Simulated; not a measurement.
A set of 12 reactions (hydrolysis), with CCSD(T)/CBS values in kJ/mol:

| reaction | ΔE |
| --- | --- |
| `F[SiH2]NC[SiH3]` + H₂O → `OCN[SiH2]F` + SiH₄ | 39.8 |
| `O[CH2][Al]([OH])[Cl]` + H₂O → `[OH][Al]([OH])[Cl]` + CH₃OH | -149.2 |
| `CCB(C)O` + H₂O → `CCB(O)O` + CH₄ | -130.6 |
| `[NH2][V]([NH2])([NH2])=[O]` + H₂O → `[NH2][V]([NH2])(=[O])[OH]` + NH₃ | -44.9 |
| `[CH3][Al]([OH])[Se][GaH2]` + H₂O → `[CH3][Al]([OH])[OH]` + `[GaH2][SeH]` | 25.0 |
| `C[CH](C)[Al]([CH3])[Br]` + H₂O → `[CH3][Al]([OH])[Br]` + `CCC` | -159.3 |
| `C=[CH][AlH][Cl]` + H₂O → `C=[CH][AlH][OH]` + HCl | 33.5 |
| `CO[Si]C` + H₂O → `CO[Si]O` + CH₄ | -162.4 |
| `NCC[SiH2]F` + H₂O → `OC[SiH2]F` + CH₃NH₂ | 81.8 |
| `CO[SiH](N)[SiH3]` + H₂O → `CO[SiH](O)[SiH3]` + NH₃ | -42.4 |
| `[O]=[Ta]([OH])([F])[Cl]` + H₂O → `[O]=[Ta]([OH])([OH])[F]` + HCl | 8.1 |
| `C[N](C)[W]([CH3])(=[S])=[S]` + H₂O → `[CH3][W]([OH])(=[S])=[S]` + `CNC` | 15.9 |

Gas-phase electronic energies from the program, PBE0-D4/def2-TZVP geometries. CCSD(T)/CBS adds triple-zeta CCSD(T) − MP2 to the extrapolated MP2 energy (def2 sets, frozen cores). This one scheme is used for every species. DFT in def2-TZVPP. B3LYP here is the variant with VWN-RPA as its local correlation; programs differ in this. Elements past krypton have def2 core potentials. For Br, Ga, Se, Ta, V, W outer-core shells are correlated without core-valence functions, which leaves a few kJ/mol of doubt a bond. Scalar relativity is left out up to krypton. Each species was taken in one conformer, which may not be the lowest. Close contacts that the SMILES don't draw, and that count in the energies: Ga···O 2.10 Å in `[CH3][Al]([OH])[Se][GaH2]`.

Give the mean, mean absolute and largest difference (level minus CCSD(T)/CBS, kJ/mol) for: PBE-D4, PBE0-D4, ωB97M-V, PBE, r2SCAN, B3LYP, HF/def2-TZVPP, MP2/def2-TZVPP, SCS-MP2/def2-TZVPP, CCSD/def2-TZVPP, HF/def2-QZVPP, SCS-MP2/def2-QZVPP, MP2/CBS(def2), CCSD/CBS(def2). (Best estimate.)

Computed: 
| level | mean | mean absolute | largest |
| --- | --- | --- | --- |
| PBE-D4 | -1.6 | 5.9 | 14.3 |
| PBE0-D4 | -0.7 | 4.4 | -12.3 |
| ωB97M-V | -5.4 | 5.8 | -18.3 |
| PBE | -6.0 | 7.9 | -24.5 |
| r2SCAN | -8.3 | 8.3 | -22.0 |
| B3LYP | -14.7 | 14.7 | -31.9 |
| HF/def2-TZVPP | -18.8 | 19.0 | -42.3 |
| MP2/def2-TZVPP | 0.1 | 4.5 | 16.3 |
| SCS-MP2/def2-TZVPP | -5.1 | 5.9 | -9.6 |
| CCSD/def2-TZVPP | -5.7 | 5.7 | -9.2 |
| HF/def2-QZVPP | -18.9 | 18.9 | -41.8 |
| SCS-MP2/def2-QZVPP | -3.2 | 4.4 | -8.3 |
| MP2/CBS(def2) | 3.4 | 4.6 | 16.0 |
| CCSD/CBS(def2) | -2.4 | 2.4 | -7.4 |

The largest T1 diagnostic in the set is 0.032, for `[NH2][V]([NH2])([NH2])=[O]` (customary mark 0.02).

CCSD(T)/CBS is a level of theory with its own doubt, and the functionals carry their triple-zeta basis error, so these figures describe this set and don't rank the functionals.

Wall-clock times of runs on species here (2 to 16 atoms): PBE0-D4/def2-TZVPP single point (34 runs), 0.2 to 12 s each on 2 to 4 threads, plus one NVIDIA H100 GPU for 4 of the runs; wB97M-V/def2-TZVPP single point (34 runs), 0.55 to 38 s each on 2 to 4 threads, plus one NVIDIA H100 GPU for 4 of the runs; MP2/def2-QZVPP single point (27 runs), 4.9 to 55 s each on 2 to 4 threads, plus one NVIDIA H100 GPU for 4 of the runs; PBE0-D4/def2-TZVP vibrational analysis (31 runs), 0.8 s to 6.6 min each on 2 to 4 threads, plus one NVIDIA H100 GPU for 3 of the runs. They ran on various AMD EPYC, Arm Neoverse and Intel Xeon processors (where recorded). Some hosts and some GPUs were shared, and the program was a development build.
